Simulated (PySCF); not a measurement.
# Ionisation energy of Sg⁸³⁺ by level of theory

Sg⁸³⁺ [Ar] 3d5 [3d3/2^4 3d5/2^1, M_J = 5/2] → Sg⁸⁴⁺ [Ar] 3d4 [3d3/2^4, M_J = 0], as a difference of total energies. Calculation: PySCF 2.14, in an uncontracted even-tempered set (14 s from 36 bohr⁻², ratio 2.8; 13 p from 46 bohr⁻², ratio 2.8; 8 d from 46 bohr⁻², ratio 2.8; 3 f from 150 bohr⁻², ratio 3); the two-component X2C-1e Hamiltonian. Correlated levels: [Ne] frozen; the 58 highest virtual spinors dropped. "Screened" scales the spin-orbit matrix elements by Boettger's factors to mimic the two-electron term; Breit and QED terms are absent.

| method | ionisation energy (eV) |
| --- | --- |
| GHF (spin-free) | 11915.5 |
| GMP2 (spin-free) | 11915.5 |
| GHF (screened spin-orbit) | 11714.7 |
| GMP2 (screened spin-orbit) | 11714.6 |

Breit and QED terms and the two-electron picture change are absent.

The spin-free rows relax to the high-spin LS determinant and lack the spin-orbit shift.

The labels give the starting determinants; with spin-orbit coupling the two ends relaxed to ⟨J²⟩ = 8.75, ⟨L²⟩ = 7.63, ⟨S²⟩ = 2.76 and ⟨J²⟩ = 0.00, ⟨L²⟩ = 2.73, ⟨S²⟩ = 2.73.

For comparison: 11710 ± 190 eV (theoretical estimate listed by NIST; NIST Atomic Spectra Database, ionization energies).
